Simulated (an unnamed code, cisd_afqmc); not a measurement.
Species: N2H3, charge 0, doublet. N2H3 (SMILES [NH]N, doublet).
B3LYP-D3(BJ)/def2-TZVP minimum from the unnamed code:
```
N
H 1 1.0085
H 1 1.0130 2 114.64
N 1 1.3477 2 113.79 3 144.88
H 4 1.0226 1 106.04 2 -167.86
```
Charge 0, spin multiplicity 2.

Atomisation energy term by term, kcal/mol (programs: unnamed code, cisd_afqmc). Radicals and triplets start from unrestricted determinants; spin-orbit coupling is neglected. Correlated methods leave the cores frozen. Rows without X2C or -DK are non-relativistic. AFQMC/CISD: phaseless, guided by CISD from CCSD amplitudes; bars are statistical, one sigma. Outlying blocks are dropped, and bars are widened where a walk drifts. Over all cases where full CI ran beside it in this data, AFQMC minus full CI had a median of +0.1 mEh and passed +0.4 mEh in a tenth of the cases. CBS(X,Y): correlation extrapolated as X^-3, Hartree-Fock from the larger set (Q,5: extrapolated as (X+1)exp(-9√X)). A bracket is a step between two methods taken in the basis named. 'core' is core correlation in cc-pwCVTZ, 'X2C' scalar relativity in cc-pVTZ-DK, both at CCSD(T). For partners of very few electrons the exact lower level stands in for a higher one.

```csv
term,basis,kcal/mol
Hartree-Fock,"CBS(cc-pVQZ,cc-pV5Z)",203.20
CCSD correlation,"CBS(cc-pVQZ,cc-pV5Z)",136.26
(T),"CBS(cc-pVQZ,cc-pV5Z)",8.17
CCSDT(Q) - CCSD(T),cc-pVDZ,0.63
core correlation,cc-pwCVTZ,1.18
scalar relativity,"X2C, cc-pVTZ-DK",-0.46
minus zero-point energy,"B3LYP-D3(BJ)/def2-TZVP, harmonic",-24.69
sum: D0,,324.3
```

The step beyond CCSD(T) by other levels: AFQMC/CISD in cc-pVDZ 0.61 ± 0.13; AFQMC/CISD in cc-pVTZ 0.16 ± 0.14 kcal/mol.
